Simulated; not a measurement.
`C#CCOC(=O)OC` + `CCO` → `CCOC(=O)OC` + `C#CCO`  (substitution at a C–O bond)

Gas-phase electronic energies from the program, PBE0-D4/def2-TZVP geometries. CCSD(T)/CBS adds triple-zeta CCSD(T) − MP2 to the extrapolated MP2 energy (def2 sets, frozen cores). This one scheme is used for every species. Each species was taken in one conformer, which may not be the lowest.

```json
{"species": "`C#CCOC(=O)OC`", "CCSD(T)/CBS(def2) energy (Eh)": "-419.31953"}
{"species": "`CCO`", "CCSD(T)/CBS(def2) energy (Eh)": "-154.88256"}
{"species": "`CCOC(=O)OC`", "CCSD(T)/CBS(def2) energy (Eh)": "-382.55214"}
{"species": "`C#CCO`", "CCSD(T)/CBS(def2) energy (Eh)": "-191.65368"}
```

(1) Work out ΔE.

Largest T1 diagnostic among the species: 0.014.

Results:

(1) ΔE = (-382.55214) + (-191.65368) − (-419.31953) − (-154.88256) = -0.00373 Eh = -2.3 kcal/mol.

Wall times of runs on species here: PBE0-D4/def2-TZVP vibrational analysis (2 runs), 42 to 63 s each. They ran on 2 to 4 threads of Arm Neoverse V1 (where recorded). Some shared hosts; development build.
